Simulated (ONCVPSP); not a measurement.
## Ga ONCV: all-electron and pseudo phase curves

- Element: Ga
- Generator: ONCVPSP 4.0.1
- Type: optimised norm-conserving Vanderbilt (ONCV)
- Functional: LDA (Perdew-Wang 92)
- Relativity: scalar-relativistic
- Frozen core: [Ne]
- Valence charge: 21
- Reference configuration: 3s2 3p6 3d10 4s2 4p1
- Partial waves: 3s+4s: rc 1.05 bohr, ncon 3, nbas 8, qcut 9 1/bohr, 2 projectors; 3p+4p: rc 1.20 bohr, ncon 4, nbas 8, qcut 8.9 1/bohr, 2 projectors; 3d: rc 1.10 bohr, ncon 4, nbas 9, qcut 16.1 1/bohr, 1 projector
- Local potential: polynomial inside 0.65 bohr (lpopt 4, dvloc0 0 Ha)
- Core correction: Teter function, fcfact 2.25, rcfact 1.55

The phase is arctan(r·R′/R) of the radial function R(r), unwrapped; energies in Ha, scanned from -7 to 5 Ha. A pole is an energy at which the radial function vanishes at the test radius. The pseudo phase is shifted by a multiple of π to meet the all-electron one at the reference energy, and phase errors are pseudo minus all-electron; the curves can meet again beyond the range given. Levels narrower than the energy grid can be missing from the lists of poles.

| channel | radius (bohr) | reference energy (Ha) | poles, all-electron | poles, pseudo | unbroken range about the reference energy with phases within 0.05 rad | phase error 1 Ha above the reference energy (rad) |
| --- | --- | --- | --- | --- | --- | --- |
| s | 1.06 | -0.34 | -4.30 | -4.30 | the whole range | -0.000 |
| p | 1.22 | -0.10 | -3.05 | -3.05 | the whole range | +0.000 |
| d | 1.12 | -0.71 | 0.45 | 0.47 | below 2.8 | +0.004 |

Phases in the s channel:

```tsv
E (Ha)	all-electron	pseudo
-6.96	0.257	0.257
-6.32	-0.623	-0.623
-5.68	-1.185	-1.185
-5.04	-1.428	-1.428
-4.40	-1.556	-1.556
-3.76	-1.639	-1.639
-3.12	-1.702	-1.702
-2.48	-1.757	-1.757
-1.84	-1.808	-1.808
-1.20	-1.862	-1.862
-0.56	-1.921	-1.921
0.08	-1.993	-1.993
0.72	-2.083	-2.083
1.36	-2.206	-2.206
2.00	-2.381	-2.382
2.64	-2.637	-2.641
3.28	-2.993	-3.002
3.92	-3.400	-3.413
4.56	-3.748	-3.764
```

Cost: the ONCVPSP run behind this took 4.1 s of wall time on one thread (processor not recorded).
